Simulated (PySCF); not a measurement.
H12O6Zn (SMILES [OH2]->[Zn+2](<-[OH2])(<-[OH2])(<-[OH2])(<-[OH2])<-[OH2]), charge +2, singlet, geometry from GFN2-xTB (such geometries of metal compounds can be far from the true shape); HF/STO-3G (PySCF).

Starting point, a job that works:

The PySCF input:
```python
from pyscf import gto, scf

mol = gto.M(
    atom='''
Zn   -0.000000   -0.000000    0.000000
O    -0.687948    1.640644   -0.922140
H    -1.492715    1.707757   -1.449904
H    -0.277384    2.513642   -0.922775
O     1.570567    1.041443    0.681208
H     1.619320    1.528978    1.512244
H     2.421770    1.150668    0.240512
O     1.037003   -0.488888   -1.643454
H     1.600284   -1.263737   -1.757531
H     1.067938    0.005821   -2.471098
O    -1.037003    0.488888    1.643454
H    -1.600284    1.263737    1.757531
H    -1.067938   -0.005821    2.471098
O    -1.570567   -1.041443   -0.681208
H    -1.619320   -1.528978   -1.512244
H    -2.421770   -1.150668   -0.240512
O     0.687948   -1.640644    0.922140
H     0.277384   -2.513642    0.922775
H     1.492715   -1.707757    1.449904
''',
    basis='sto-3g',
    charge=2,
    spin=0,
    verbose=4,
)

mf = scf.RHF(mol)
mf.kernel()
```

It converges to -2206.54639 Eh.

Edit:
```diff
 mf = scf.RHF(mol)
+mf.max_cycle = 2
 mf.kernel()
```

**Question.** What happens when this is run?

**Answer.** max_cycle is too small for the SCF. The run doesn't converge: `SCF not converged.`.

Edit:
```diff
     atom='''
-Zn   -0.000000   -0.000000    0.000000
-O    -0.687948    1.640644   -0.922140
-H    -1.492715    1.707757   -1.449904
-H    -0.277384    2.513642   -0.922775
-O     1.570567    1.041443    0.681208
-H     1.619320    1.528978    1.512244
-H     2.421770    1.150668    0.240512
-O     1.037003   -0.488888   -1.643454
-H     1.600284   -1.263737   -1.757531
-H     1.067938    0.005821   -2.471098
-O    -1.037003    0.488888    1.643454
-H    -1.600284    1.263737    1.757531
-H    -1.067938   -0.005821    2.471098
-O    -1.570567   -1.041443   -0.681208
-H    -1.619320   -1.528978   -1.512244
-H    -2.421770   -1.150668   -0.240512
-O     0.687948   -1.640644    0.922140
-H     0.277384   -2.513642    0.922775
-H     1.492715   -1.707757    1.449904
+Zn   -0.00000000   -0.00000000    0.00000000
+O    -1.30003282    3.10036838   -1.74259277
+H    -2.82082215    3.22719209   -2.73992236
+H    -0.52417905    4.75009569   -1.74379129
+O     2.96794198    1.96804180    1.28729591
+H     3.06007097    2.88934950    2.85772743
+H     4.57648202    2.17444740    0.45450155
+O     1.95965147   -0.92386492   -3.10567845
+H     3.02409782   -2.38811658   -3.32125164
+H     2.01811070    0.01100027   -4.66969903
+O    -1.95965147    0.92386492    3.10567845
+H    -3.02409782    2.38811658    3.32125164
+H    -2.01811070   -0.01100027    4.66969903
+O    -2.96794198   -1.96804180   -1.28729591
+H    -3.06007097   -2.88934950   -2.85772743
+H    -4.57648202   -2.17444740   -0.45450155
+O     1.30003282   -3.10036838    1.74259277
+H     0.52417905   -4.75009569    1.74379129
+H     2.82082215   -3.22719209    2.73992236
 ''',
```

**Question.** Predict the outcome of the edited job.

**Answer.** Coordinates in bohr were typed where the program reads ångström. The run doesn't converge: `SCF not converged.`.

Edit:
```diff
     atom='''
-Zn   -0.000000   -0.000000    0.000000
-O    -0.687948    1.640644   -0.922140
-H    -1.492715    1.707757   -1.449904
-H    -0.277384    2.513642   -0.922775
-O     1.570567    1.041443    0.681208
-H     1.619320    1.528978    1.512244
-H     2.421770    1.150668    0.240512
-O     1.037003   -0.488888   -1.643454
-H     1.600284   -1.263737   -1.757531
-H     1.067938    0.005821   -2.471098
-O    -1.037003    0.488888    1.643454
-H    -1.600284    1.263737    1.757531
-H    -1.067938   -0.005821    2.471098
-O    -1.570567   -1.041443   -0.681208
-H    -1.619320   -1.528978   -1.512244
-H    -2.421770   -1.150668   -0.240512
-O     0.687948   -1.640644    0.922140
-H     0.277384   -2.513642    0.922775
-H     1.492715   -1.707757    1.449904
+Zn   -0.00000000   -0.00000000    0.00000000
+O    -0.68794774    1.64064429   -0.92214038
+H    -1.49271480    1.70775651   -1.44990447
+H    -0,27738361    2.51364239   -0.92277461
+O     1.57056726    1.04144287    0.68120766
+H     1.61931982    1.52897791    1.51224423
+H     2.42176999    1.15066801    0.24051186
+O     1.03700290   -0.48888826   -1.64345426
+H     1.60028365   -1.26373687   -1.75753068
+H     1.06793819    0.00582109   -2.47109831
+O    -1.03700290    0.48888826    1.64345426
+H    -1.60028365    1.26373687    1.75753068
+H    -1.06793819   -0.00582109    2.47109831
+O    -1.57056726   -1.04144287   -0.68120766
+H    -1.61931982   -1.52897791   -1.51224423
+H    -2.42176999   -1.15066801   -0.24051186
+O     0.68794774   -1.64064429    0.92214038
+H     0.27738361   -2.51364239    0.92277461
+H     1.49271480   -1.70775651    1.44990447
 ''',
```

**Question.** What does the program do after this edit?

**Answer.** A coordinate of atom 4 has a decimal comma. PySCF takes the comma as a separator and, with no input error, puts this H at (0, 27738361, 2.51) Å, far from the rest of the complex. On that geometry the run doesn't converge: `SCF not converged.`.

Edit:
```diff
 mf = scf.RHF(mol)
-mf.kernel()
+mf.kernel
+print('E =', mf.e_tot)
```

**Question.** What happens when this is run?

**Answer.** mf.kernel was named but not called. No SCF is run; the script ends without an error and prints an energy of 0.
